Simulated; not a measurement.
Species: Th III. Configuration: [Rn] 5f1 6d1.

Method: Dirac Kohn-Sham, AM05, spin-unpolarised, spherical densities, point nucleus; open shells are shared between the two j in proportion to 2j + 1; computed with a radial shooting solver on a logarithmic mesh with Libxc functionals.

Energy parts (eV):
total: -721727.26
kinetic: 875217.84
electron-nucleus: -1854201.95
Hartree: 269406.29
exchange-correlation: -12149.45

Orbitals (lengths in bohr, moments of r in powers of bohr; r(max) is where P^2 peaks):
\begin{tabular}{lrrrr}
orbital & occ. & eigenvalue (eV) & r(max) & small-component weight \\ \hline
1s1/2 & 2 & -109749.1 & 0.008440 & 1.21e-01 \\
2s1/2 & 2 & -20336.78 & 0.05018 & 2.84e-02 \\
2p1/2 & 2 & -19595.04 & 0.03602 & 2.85e-02 \\
2p3/2 & 4 & -16164.16 & 0.04470 & 2.43e-02 \\
3s1/2 & 2 & -5101.401 & 0.1415 & 9.72e-03 \\
3p1/2 & 2 & -4765.138 & 0.1312 & 9.67e-03 \\
3p3/2 & 4 & -3979.382 & 0.1485 & 8.43e-03 \\
3d3/2 & 4 & -3443.335 & 0.1144 & 8.33e-03 \\
3d5/2 & 6 & -3282.058 & 0.1190 & 8.01e-03 \\
4s1/2 & 2 & -1287.638 & 0.3155 & 3.49e-03 \\
4p1/2 & 2 & -1137.469 & 0.3117 & 3.39e-03 \\
4p3/2 & 4 & -934.7381 & 0.3457 & 2.91e-03 \\
4d3/2 & 4 & -694.4758 & 0.3338 & 2.71e-03 \\
4d5/2 & 6 & -656.9877 & 0.3437 & 2.59e-03 \\
4f5/2 & 6 & -341.5009 & 0.2939 & 2.25e-03 \\
4f7/2 & 8 & -331.9432 & 0.2983 & 2.20e-03 \\
5s1/2 & 2 & -290.1882 & 0.6606 & 1.09e-03 \\
5p1/2 & 2 & -233.0102 & 0.6817 & 1.00e-03 \\
5p3/2 & 4 & -186.4173 & 0.7542 & 8.41e-04 \\
5d3/2 & 4 & -103.0826 & 0.8227 & 6.53e-04 \\
5d5/2 & 6 & -96.2733 & 0.8471 & 6.18e-04 \\
6s1/2 & 2 & -55.7594 & 1.422 & 2.61e-04 \\
6p1/2 & 2 & -39.5874 & 1.560 & 2.07e-04 \\
6p3/2 & 4 & -31.9954 & 1.754 & 1.63e-04 \\
7s1/2 & 0 & -14.1684 & 3.331 & 5.12e-05 \\
6d3/2 & 0.4 & -14.0143 & 2.355 & 7.81e-05 \\
5f5/2 & 0.428571 & -13.9314 & 1.163 & 2.35e-04 \\
6d5/2 & 0.6 & -13.4049 & 2.442 & 7.28e-05 \\
5f7/2 & 0.571429 & -13.3283 & 1.187 & 2.24e-04 \\
7p1/2 & 0 & -10.5373 & 3.920 & 3.71e-05 \\
7p3/2 & 0 & -9.3614 & 4.382 & 3.10e-05 \\
\end{tabular}

The highest occupied level is 5f7/2 at -13.328 eV. The configuration is held as typed, so some empty levels lie below it. For comparison, the ionisation energy in NIST's Atomic Spectra Database is 18.32 eV (semi-empirical). In exact Kohn-Sham theory the highest level is minus the ionisation energy, but local and semilocal functionals leave it too shallow, through self-interaction and a potential that decays too fast; potentials with the right tail come closer. Summed over all electrons, <r^2> = 62.82 bohr^2, which gives a Langevin (diamagnetic) susceptibility term of -49.8 x 10^-6 cm^3/mol. The density falls to 0.001 e/bohr^3 at r = 4.14 bohr.

Beside tabulated values, note that spin-unpolarised runs miss the spin-polarisation part of the exchange energy of open shells.

Run time: the run behind this took 0.24 s of wall time on one thread (processor not recorded).
